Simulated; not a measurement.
Reaction (redistribution): `F[CH2][ZnH]` + `C#CC[SiH3]` → `C#[C][ZnH]` + `FCC[SiH3]`

Calculated with an electronic-structure code (gas phase, PBE0-D4/def2-TZVP geometries, no zero-point term in ΔE). CBS: MP2 limit from def2 TZ/QZ plus the TZ coupled-cluster correction, frozen cores. DFT in def2-TZVPP. B3LYP here is the variant with VWN-RPA as its local correlation; programs differ in this. Scalar relativity is left out up to krypton. Each species was taken in one conformer, which may not be the lowest.

Task: Is it downhill or uphill in electronic energy at CCSD(T)/CBS, and by how much? (Estimate.)

Result: The calculation gave: Downhill: ΔE = -0.78 eV.

Task: What do these levels give: revPBE-D4, B97M-V, B3LYP-D4, BHLYP-D4, B2PLYP, LC-ωPBE? (Best estimate.)

Result: Computed: revPBE-D4 -0.63, B97M-V -0.75, B3LYP-D4 -0.68, BHLYP-D4 -0.78, B2PLYP -0.77, LC-ωPBE -0.73 eV.

Largest T1 diagnostic among the species: 0.016.

Leaving LDA and LC-ωPBE aside and taking each functional with its dispersion term where it has one, the values, not all of them listed here, spread over 0.17 eV, from PBE-QIDH to PBE-D4. From BLYP to BHLYP (50 % exact exchange), in def2-TZVPP and without D4, ΔE moves by −0.15 eV.

Wall times of runs on species here (5 to 11 atoms): revPBE-D4/def2-TZVPP single point (4 runs), 1.1 to 3.2 s each; CCSD(T)/def2-TZVPP single point (2 runs), 52 s to 9.1 min each. They ran on 2 threads of various AMD EPYC, Arm Neoverse and Intel Xeon processors. The hosts were shared, and the program was a development build.
